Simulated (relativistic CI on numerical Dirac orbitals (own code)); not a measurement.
Electric-dipole lines of Rf4+

Computed by Dirac-Coulomb-Breit CI, orbitals from a KLI potential per configuration, QED by a radiative potential, valence Slater integrals scaled by 0.85, P86 correlation energy added to each configuration (own radial code, finite nucleus).

Configurations in the expansion (outside the closed core [Xe] 4f14 5d10 6s2): 5f14.6p6, 5f13.6p6.6d, 5f13.6p6.7s, 5f14.6p5.6d, 5f13.6p6.5g, 5f13.6p6.7p, 5f14.6p5.6f, 5f14.6p5.7s, 5f13.6p6.8s, 5f13.6p6.7d, 5f13.6p6.6f, 5f13.6p6.8p, 5f13.6p6.9s, 5f14.6p5.7p, 5f13.6p6.7f, 5f13.6p6.8d, 5f13.6p6.9p, 5f14.6p5.8s, 5f14.6p5.7d. Double excitations out of closed p, d and f shells are left out; levels of such configurations are missing from the list, as are those of other unlisted configurations, and high levels can miss mixing partners.

| λ vac (Å) | Lower | Upper | A (s⁻¹) | E lower (cm⁻¹) | E upper (cm⁻¹) |
| --- | --- | --- | --- | --- | --- |
| 217.54 | 5f14.6p6 1S_0 [1] | 5f14.6p5.6d 1P°_1 [229] | 2.92e+11 | 0 | 459688 |
| 339.67 | 5f14.6p6 1S_0 [1] | 5f14.6p5.6d 1P°_1 [47] | 1.02e+11 | 0 | 294405 |
| 400.30 | 5f13.6p6.6d 3H°_5 [3] | 5f13.6p6.7f 1I_6 [131] | 7.35e+09 | 147079 | 396888 |
| 414.91 | 5f13.6p6.6d 3H°_6 [6] | 5f13.6p6.7f 3I_7 [135] | 7.07e+09 | 155972 | 396988 |
| 518.01 | 5f13.6p6.6d 3P°_2 [2] | 5f13.6p6.6f 3P_2 [64] | 7.71e+09 | 141614 | 334661 |
| 531.65 | 5f13.6p6.6d 3H°_4 [12] | 5f13.6p6.6f 3I_5 [96] | 1.36e+10 | 169958 | 358050 |
| 533.00 | 5f13.6p6.6d 3H°_5 [3] | 5f13.6p6.6f 1I_6 [65] | 1.40e+10 | 147079 | 334697 |
| 538.11 | 5f13.6p6.6d 3D°_3 [4] | 5f13.6p6.6f 3F_4 [69] | 5.23e+09 | 150373 | 336210 |
| 543.47 | 5f13.6p6.6d 3G°_4 [5] | 5f13.6p6.6f 3H_5 [71] | 9.04e+09 | 152360 | 336364 |
| 543.92 | 5f13.6p6.6d 3G°_4 [5] | 5f13.6p6.6f 3F_4 [69] | 6.17e+09 | 152360 | 336210 |
| 548.17 | 5f13.6p6.6d 3G°_3 [17] | 5f13.6p6.6f 3H_4 [102] | 9.43e+09 | 177463 | 359886 |
| 558.93 | 5f13.6p6.6d 3H°_6 [6] | 5f13.6p6.6f 3I_7 [66] | 1.44e+10 | 155972 | 334887 |
| 563.38 | 5f13.6p6.6d 3H°_5 [20] | 5f13.6p6.6f 3I_6 [97] | 1.42e+10 | 181054 | 358554 |
| 569.70 | 5f13.6p6.6d 3F°_4 [9] | 5f13.6p6.6f 3G_5 [72] | 9.04e+09 | 161154 | 336686 |
| 572.39 | 5f13.6p6.6d 3D°_3 [10] | 5f13.6p6.6f 1G_4 [74] | 7.54e+09 | 162074 | 336781 |
| 573.18 | 5f14.6p5.6d 3F°_4 [32] | 5f14.6p5.6f 3G_5 [212] | 1.36e+10 | 252103 | 426568 |
| 576.45 | 5f13.6p6.6d 3G°_4 [23] | 5f13.6p6.6f 3H_5 [104] | 1.11e+10 | 186673 | 360148 |
| 576.70 | 5f13.6p6.6d 3G°_5 [11] | 5f13.6p6.6f 3H_6 [73] | 1.09e+10 | 163345 | 336745 |
| 983.90 | 5f13.6p6.6d 3H°_6 [6] | 5f13.6p6.7p 3G_5 [36] | 2.11e+09 | 155972 | 257608 |
| 1023.3 | 5f13.6p6.7p 3G_4 [27] | 5f13.6p6.7d 3H°_5 [53] | 3.98e+09 | 229492 | 327215 |
| 1119.8 | 5f13.6p6.7s 3F°_4 [13] | 5f13.6p6.7p 3F_4 [39] | 2.33e+09 | 170805 | 260109 |
| 1139.4 | 5f13.6p6.7s 1F°_3 [14] | 5f13.6p6.7p 1F_3 [38] | 2.65e+09 | 171368 | 259130 |
| 1152.0 | 5f13.6p6.7s 3F°_4 [13] | 5f13.6p6.7p 3G_5 [36] | 2.50e+09 | 170805 | 257608 |
| 1213.4 | 5f13.6p6.6d 3H°_5 [3] | 5f13.6p6.7p 3G_4 [27] | 1.28e+09 | 147079 | 229492 |
| 1369.4 | 5f13.6p6.7p 3G_5 [36] | 5f13.6p6.7d 3H°_6 [56] | 3.02e+09 | 257608 | 330631 |
| 1372.2 | 5f13.6p6.7p 3G_4 [44] | 5f13.6p6.7d 3H°_5 [89] | 3.00e+09 | 281447 | 354321 |
| 1605.0 | 5f13.6p6.6f 1I_6 [65] | 5f13.6p6.5g 1K°_7 [136] | 2.93e+09 | 334697 | 397003 |
| 1611.4 | 5f13.6p6.6f 3I_7 [66] | 5f13.6p6.5g 3K°_8 [132] | 2.95e+09 | 334887 | 396945 |
| 1617.7 | 5f13.6p6.6f 3I_6 [97] | 5f13.6p6.5g 3K°_7 [185] | 2.94e+09 | 358554 | 420369 |
| 1647.7 | 5f13.6p6.6f 3H_6 [73] | 5f13.6p6.5g 3I°_7 [144] | 2.50e+09 | 336745 | 397434 |

Terms are leading LS components. Brackets give the number of a level in order of energy, since labels repeat. The list gives strong lines, with weight on those to low levels, without lines whose two gauges differ by over a factor of 2.5, among the lowest 231 of 243 levels, so that lines to higher ones, which can be the strongest, are missing. Levels whose partners in the same complex of configurations lie outside the list can be far off, and so can their lines. Rates are taken at the computed energies, electric ones in the length gauge.

At this charge configurations can still be misplaced by up to about 7 % of their energy. Levels and lines within the n = 5 or 6 shells can be off by up to 10 % or somewhat more, and those that change n by about 2 %, since core polarisation is missing. Levels that differ in their count of f electrons can be misplaced by several ten thousand cm⁻¹, since the correlation energy of f electrons is missing or only estimated; rates across such gaps can be off by orders of magnitude.

LS names give the leading component of a level, which can be under half, so a name can repeat, a term be missing and a line seem to break the LS rules.

Time and hardware: the run behind this took 2.3 s on one thread of Intel Xeon 6975P-C (Granite Rapids). The host was shared with other jobs, which can slow a run.
